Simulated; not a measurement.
C2H5NTe, SMILES `C[Te]C=N`, relaxed with RKS PBE0-D4/def2-TZVP in the Gaussian-basis code of the program from a PBE-D4/def2-SVP geometry. The force threshold is 0.005 eV/Å; the program also tests the step.

Total charge 0; spin multiplicity 1. Te takes the def2 core potential.

Start:

```xyz
9

C     1.138   -1.369    0.022
Te   -0.708   -0.895   -1.030
C    -0.922    1.008   -0.073
N    -1.936    1.743   -0.294
H     1.660   -2.151   -0.559
H     0.922   -1.741    1.038
H     1.767   -0.461    0.061
H    -0.055    1.239    0.595
H    -1.867    2.627    0.241
```

(1) How much energy does the relaxation release, and in how many steps? (Best estimate.)

(2) Which bonds change most? (Estimate.)

(3) Give the relaxed structure. (An estimate is asked.)

## Answers

(1) Computed: 5.81 kJ/mol, in 19 steps, 2 of them rejected.

(2) The program gave: Te2–C3 from 2.140 to 2.101 Å; C1–Te2 from 2.176 to 2.137 Å; C3–H8 from 1.119 to 1.099 Å; C1–H7 from 1.106 to 1.088 Å.

(3) The program gave:
```xyz
9

C     1.150   -1.326   -0.010
Te   -0.593   -0.797   -1.129
C    -0.918    0.978   -0.054
N    -1.887    1.737   -0.320
H     1.510   -2.271   -0.416
H     0.894   -1.459    1.039
H     1.917   -0.565   -0.133
H    -0.170    1.150    0.732
H    -1.903    2.553    0.291
```

Wall-clock time of a run on this molecule (9 atoms): PBE0-D4/def2-TZVP relaxation, 38 s. It ran on 4 threads of Arm Neoverse V2. The host was shared with other jobs. The program was a development build.
